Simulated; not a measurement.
Ta I, 73 electrons, occupied as [Xe] 4f14 5d4 6s1 (not the ground configuration). All-electron calculation, scalar-relativistic Kohn-Sham, PBE, spin-unpolarised, spherical densities, point nucleus. Program: a radial shooting solver on a logarithmic mesh with Libxc functionals.

Radial electron density D(r) = 4 pi r^2 rho(r):

```
   r/bohr * D(r) (the largest magnitude, 131, reaches the edge; | marks zero)
0.0009338 |  *
 0.001276 |   *
 0.001729 |      *
 0.002362 |          *
 0.003201 |               *
 0.004373 |                     *
 0.005927 |                             *
 0.008097 |                                    *
  0.01097 |                                        *
  0.01499 |                                        *
  0.02032 |                                     *
  0.02776 |                                     *
  0.03762 |                                            *
  0.05139 |                                                      *
  0.06965 |                                                    *
  0.09516 |                                           *
    0.129 |                                              *
   0.1762 |                                                 *
   0.2388 |                                *
   0.3262 |                         *
   0.4421 |                              *
   0.5992 |                    *
   0.8186 |         *
    1.109 |     *
    1.516 |  *
    2.054 |*
    2.806 |*
    3.803 *
    5.195 *
    7.041 *
    9.619 *
```

D(r) has 4 maxima, at r = 0.0127, 0.0575, 0.160, 0.428 bohr, and minima at 0.0242, 0.104, 0.301 bohr, inside which lie 1.90, 11.08, 29.79 electrons.

Timing: the calculation behind this took 0.18 s (wall time) on one thread (processor not recorded).
